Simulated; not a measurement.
`F[SiH](F)Cl` + `C=C[SiH2]O` → `C=C[SiH2]O[SiH](F)F` + HCl  (ligand exchange at the Si–Cl bond)

Calculated with an electronic-structure code (gas phase, PBE0-D4/def2-TZVP geometries, no zero-point term in ΔE). CCSD(T)/CBS adds triple-zeta CCSD(T) − MP2 to the extrapolated MP2 energy (def2 sets, frozen cores). This one scheme is used for every species. Functionals use def2-TZVPP. Each species was taken in one conformer, which may not be the lowest.

`F[SiH](F)Cl`:

Z-matrix (Å, degrees):
```
Si
F 1 1.577
Cl 1 2.018 2 109.0
F 1 1.577 2 107.6 3 118.1
H 1 1.465 2 109.8 3 -122.4
```

`C=C[SiH2]O`:

Cartesian coordinates in Å:
```
C 1.054 -0.923 0.852
C 0.480 0.276 0.811
Si -0.604 0.827 -0.593
O -0.884 -0.405 -1.654
H 0.924 -1.642 0.048
H 1.683 -1.239 1.680
H 0.651 0.959 1.643
H -1.881 1.354 -0.033
H 0.053 1.897 -1.384
H -1.476 -1.102 -1.370
```

`C=C[SiH2]O[SiH](F)F`:

Cartesian coordinates in Å:
```
C -2.021 -0.050 0.398
C -1.292 -1.132 0.657
Si 0.475 -1.339 0.151
O 0.996 0.004 -0.648
Si 1.482 1.522 -0.738
F 0.224 2.478 -0.858
F 2.241 1.939 0.586
H -3.056 0.034 0.717
H -1.619 0.802 -0.142
H -1.759 -1.950 1.205
H 0.633 -2.488 -0.775
H 1.340 -1.559 1.339
H 2.357 1.740 -1.892
```

HCl:

Z-matrix (Å, degrees):
```
Cl
H 1 1.279
```

```json
{"species": "`F[SiH](F)Cl`", "PBE0 energy (Eh)": "-949.82007"}
{"species": "`C=C[SiH2]O`", "PBE0 energy (Eh)": "-444.32764"}
{"species": "`C=C[SiH2]O[SiH](F)F`", "PBE0 energy (Eh)": "-933.49354"}
{"species": "HCl", "PBE0 energy (Eh)": "-460.66547"}
```

Task: Work out ΔE.

Result: ΔE = (-933.49354) + (-460.66547) − (-949.82007) − (-444.32764) = -0.01130 Eh = -29.7 kJ/mol. CCSD(T)/CBS gives -42.1 kJ/mol.

Largest T1 diagnostic among the species: 0.012.

From PBE to PBE0 (25 % exact exchange), in def2-TZVPP and without D4, ΔE moves by −5.5 kJ/mol. In def2-TZVPP, CCSD(T) changes the Hartree–Fock value by +6.0 kJ/mol (the triples alone add +2.1 kJ/mol) and MP2 changes it by +10.2 kJ/mol. The D4 term adds −7.5 kJ/mol with B3LYP and −4.8 kJ/mol with PBE0; it sums over pairs of atoms, weighted by their polarisabilities, and B3LYP, whose exchange is more repulsive, gets the larger term.

B3LYP here is the variant with VWN-RPA as its local correlation; programs differ in this.

Wall times of runs on species here (2 to 13 atoms): PBE0-D4/def2-TZVPP single point (4 runs), 0.2 to 5.5 s each on 2 threads, plus one NVIDIA H100 GPU for one of the runs; CCSD(T)/def2-TZVPP single point (4 runs), 0.25 s to 2.8 min each on 2 threads, plus one NVIDIA H100 GPU for one of the runs; PBE0-D4/def2-TZVP relaxation (4 runs), 0.65 s to 2.1 min each on 2 threads, plus one NVIDIA H100 GPU for one of the runs; PBE0-D4/def2-TZVP vibrational analysis (3 runs), 1.5 s to 4 min each on 2 threads. The processor was AMD EPYC 7R13 (where recorded). Some hosts and some GPUs were shared with other jobs. The program was a development build.
